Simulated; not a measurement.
The same path of Cl2H2O2Zr + H2 (9 atoms, charge 0, multiplicity 1) was run twice with different band settings. Lost on the way: H8–H9. Made: Zr1–H8, O2–H9.

Theory: RKS PBE-D4/def2-SVP.

Relaxed end points:

```xyz
9
Properties=species:S:1:pos:R:3
Zr -0.245 -0.322 -0.090
O -0.172 -0.013 1.795
H -0.232 -0.003 2.760
Cl 1.961 -0.608 -0.914
Cl -1.309 1.523 -1.137
O -1.247 -1.898 -0.468
H -1.769 -2.706 -0.568
H 1.643 2.790 1.924
H 1.222 2.148 1.969
```

```xyz
9
Properties=species:S:1:pos:R:3
Zr 0.262 0.022 -0.067
O -0.544 0.698 2.045
H -1.016 1.545 1.884
Cl 1.634 -0.053 -1.988
Cl -1.233 1.852 -0.598
O -0.390 -1.745 0.191
H -0.828 -2.607 0.142
H 1.717 0.285 1.088
H 0.250 0.914 2.575
```

Common settings: movable images 5; climbing image yes; optimiser quadratic models (default); start path through a guess of the saddle point; force threshold 0.03 eV/Å; iteration limit 60; end points relaxed.

| run | spring |
| --- | --- |
| 1 | 5.0 eV/Å² |
| 2 | 0.5 eV/Å² |

Problem. What does each run give, and how far can it be trusted?

Solution. Run 1: converged after 32 iterations, highest image 1.187 eV above the first end. Beside the main top the profile has a ripple of under 15 meV (maxima at images 2, 5), which may be a very shallow well or noise. A vibrational analysis at the climbing image gives one clearly imaginary mode, 862i cm⁻¹: a first-order saddle point.
Run 2: converged after 53 iterations, highest image 1.187 eV above the first end. Another band between the same ends (5 images) ends at a top of the same energy, where a vibrational analysis finds 1 clearly imaginary mode.
The orbitals stay closed-shell, which can raise the energy where a bond breaks towards radicals; this wasn't checked here.

Wall-clock times: PBE-D4/def2-SVP relaxation (2 runs, 9 atoms), 33 to 34 s each; PBE-D4/def2-SVP vibrational analysis, 51 s; PBE-D4/def2-SVP path search (2 runs, 9 atoms), 4.1 to 6.4 min each. They ran on 4 threads of Arm Neoverse V1. Launch command: `dft run input.yaml --threads 4 --pin off --max-ram 5120MiB --backend cpu --events-out ev --progress --plain --runs-dir out`. The times give a sense of scale, and aren't a controlled comparison. The hosts were shared with other jobs. The program was a development build.
